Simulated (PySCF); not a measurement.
**Radial density of Es⁷⁷⁺ (einsteinium, charge +77)**

PBEsol, [Ar] 3d4, high-spin 5D determinant. All numbers are calculated (PySCF 2.14, scalar relativity by spin-free X2C-1e, in an uncontracted even-tempered set (16 s from 27 bohr⁻², ratio 2.5; 13 p from 36 bohr⁻², ratio 2.5; 7 d from 36 bohr⁻², ratio 2.5; 4 f from 130 bohr⁻², ratio 2.7; 3 g from 190 bohr⁻², ratio 2.7)).

| r (bohr) | 4πr²ρ (e/bohr) | 4πr²(ρα − ρβ) |
| --- | --- | --- |
| 0.0164 | 125.1 | 0.1776 |
| 0.0275 | 169.7 | 1.7317 |
| 0.0463 | 166.0 | 10.6886 |
| 0.0779 | 99.90 | 31.9712 |
| 0.131 | 105.1 | 29.1031 |
| 0.220 | 14.17 | 3.6108 |
| 0.371 | 0.09017 | 0.0279 |

Densities and radii are taken from the X2C orbitals without a picture-change correction, which distorts them close to the nucleus.

Spin-orbit coupling is strong in this species (close to jj coupling), so the high-spin LS determinant is a model state, not a physical level.
